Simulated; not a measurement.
Effect of the nuclear size on neutral moscovium, [Rn] 5f14 6d10 7s2 7p3. Method: Dirac Kohn-Sham, BLYP, spin-unpolarised, spherical densities, finite nucleus; open shells are shared between the two j in proportion to 2j + 1; Fermi nuclear charge, rms radius 6.1 fm; computed with a radial shooting solver on a logarithmic mesh with Libxc functionals. The rms radius is varied about that value; shifts are against it.

rms radius (fm)  total energy shift (eV)  density at nucleus (e/bohr^3)  1s1/2 shift (meV)  2s1/2 shift (meV)  6s1/2 shift (meV)  6p1/2 shift (meV)  7s1/2 shift (meV)  7p1/2 shift (meV)  7p3/2 shift (meV)
5.1148                             -1120                      5.501e+07            -393000             -87200               -471              -75.8              -67.2              -5.17               3.07
5.8778                              -257                      4.788e+07             -89900             -19900               -108              -17.4              -15.3              -1.19              0.703
6.1036                                 0                      4.611e+07              0.000              0.000              0.000              0.000              0.000              0.000              0.000
6.4088                               348                      4.392e+07             122000              26900                145               23.6               20.7               1.61             -0.952
7.599                               1700                      3.703e+07             596000             131000                710                116                101               7.95              -4.68

Slopes of the eigenvalues against <r^2> in GHz/fm^2, as finite differences over the two radii next to the reference (eigenvalue slopes, not the field-shift constants of lines): 1s1/2 7830000, 2s1/2 1730000, 6s1/2 9370, 6p1/2 1520, 7s1/2 1340, 7p1/2 104, 7p3/2 -61.3.

Cost: 5 timed runs behind this took 0.32 to 0.33 s of wall time each (median 0.33 s), on one thread (processor not recorded).
